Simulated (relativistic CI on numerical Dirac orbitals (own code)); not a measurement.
**Forbidden lines of Sg XLIII**

Method of calculation: Dirac-Coulomb-Breit CI, KLI orbitals optimised for each configuration, model QED (radiative potential, 1s self-energy scaled to tabulated hydrogen-like ionisation energies), unscaled Slater integrals (own radial code, finite nucleus).

Configuration list (outside the closed core [Kr] 4d10): 4f¹⁴5s²5p², 4f¹⁴5s5p³, 4f¹⁴5s²5p5d, 4f¹⁴5p⁴, 4f¹⁴5s²5d², 4f¹⁴5s²5p5f, 4f¹⁴5s5p²5d, 4f¹⁴5s²5p5g, 4f¹⁴5s²5f², 4f¹⁴5s5p²5f, 4f¹⁴5p²5d², 4f¹²5s²5p⁴, 4f¹⁴5s²5d5f, 4f¹⁴5s5p²5g, 4f¹⁴5p³5d, 4f¹⁴5s5p5d². Levels of other configurations are missing.

| λ vac (nm) | Lower | Upper | Type | A (s⁻¹) | E lower (Ry) | E upper (Ry) |
| --- | --- | --- | --- | --- | --- | --- |
| 6.3725 | 4f¹⁴5s²5p² ³P1 [2] | 4f¹⁴5s²5p² ¹S0 [11] | M1 | 5.76e+07 | 13.2913 | 27.5913 |
| 6.4851 | 4f¹⁴5s²5p² ¹D2 [3] | 4f¹⁴5s²5p² ¹S0 [11] | E2 | 2.71e+07 | 13.5396 | 27.5913 |
| 6.6314 | 4f¹⁴5s²5p² ³P1 [2] | 4f¹⁴5s²5p² ³P2 [8] | E2 | 7.32e+06 | 13.2913 | 27.0330 |
| 6.6314 | 4f¹⁴5s²5p² ³P1 [2] | 4f¹⁴5s²5p² ³P2 [8] | M1 | 2.62e+07 | 13.2913 | 27.0330 |
| 6.7304 | 4f¹⁴5s²5p² ³P0 [1] | 4f¹⁴5s²5p² ¹D2 [3] | E2 | 9.02e+06 | 0.0000 | 13.5396 |
| 6.7534 | 4f¹⁴5s²5p² ¹D2 [3] | 4f¹⁴5s²5p² ³P2 [8] | E2 | 1.62e+07 | 13.5396 | 27.0330 |
| 6.7534 | 4f¹⁴5s²5p² ¹D2 [3] | 4f¹⁴5s²5p² ³P2 [8] | M1 | 2.59e+07 | 13.5396 | 27.0330 |
| 6.8561 | 4f¹⁴5s²5p² ³P0 [1] | 4f¹⁴5s²5p² ³P1 [2] | M1 | 3.31e+07 | 0.0000 | 13.2913 |
| 6.9978 | 4f¹⁴5s²5p5d ³P°2 [9] | 4f¹⁴5s²5p5d ³F°4 [26] | E2 | 5.81e+06 | 27.2562 | 40.2784 |
| 7.0177 | 4f¹⁴5s²5p5d ³F°3 [10] | 4f¹⁴5s²5p5d ³F°4 [26] | E2 | 3.47e+06 | 27.2932 | 40.2784 |
| 7.0177 | 4f¹⁴5s²5p5d ³F°3 [10] | 4f¹⁴5s²5p5d ³F°4 [26] | M1 | 2.55e+07 | 27.2932 | 40.2784 |

Terms are leading LS components. Brackets give the number of a level in order of energy, since labels repeat. The list gives strong lines, with weight on those to low levels, among the lowest 200 of 684 levels, so that lines to higher ones, which can be the strongest, are missing. Levels whose partners in the same complex of configurations lie outside the list can be far off, and so can their lines. Rates are taken at the computed energies, electric ones in the length gauge.

At this charge energies of transitions that change n are usually good to better than 1 %, and those within a shell (Δn = 0) to a few per cent.

LS names give the leading component of a level, which can be under half, so a name can repeat, a term be missing and a line seem to break the LS rules.

Time and hardware: the run behind this took 0.97 s of wall time on one thread (processor not recorded).
